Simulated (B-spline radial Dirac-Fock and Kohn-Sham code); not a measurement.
**Np¹⁰⁺: scattering cross sections and density moments**

System: the Np¹⁰⁺ ion, configuration 1s2 2s2 2p6 3s2 3p6 3d10 4s2 4p6 4d10 4f14 5s2 5p6 5d10 5f1 6s2 6p2.

Model: configuration-average Dirac-Fock orbitals. Program: a radial B-spline solver.

```
Sum of ⟨r⟩                          : 34.80 bohr
Sum of ⟨r²⟩                         : 27.49 bohr²
Sum of ⟨1/r⟩                        : 796.60 per bohr
Langevin diamagnetic susceptibility : -21.8 × 10⁻⁶ cm³/mol
Lamb shielding (α²/3)Σ⟨1/r⟩         : 14140 ppm
```

Coherent scattering is the Thomson cross section weighted by f₀², without anomalous dispersion; incoherent scattering is Klein-Nishina weighted by S. The Lamb formula is the non-relativistic shielding expression. Electron correlation is left out.

| hν (keV) | coherent (b) | incoherent (b) | incoherent per electron (b) |
| --- | --- | --- | --- |
| 1 | 4512 | 0.4185 | 0.00504 |
| 2 | 4315 | 1.508 | 0.0182 |
| 8.0478 | 2570 | 9.807 | 0.118 |
| 10 | 2174 | 12.07 | 0.145 |
| 17.4793 | 1262 | 18.88 | 0.228 |
| 30 | 637.6 | 25.41 | 0.306 |
| 50 | 310.1 | 30.54 | 0.368 |
| 200 | 30.61 | 30.58 | 0.368 |

Values without a named source are computed, but for edge energies of neutral atoms, which are taken from tables.
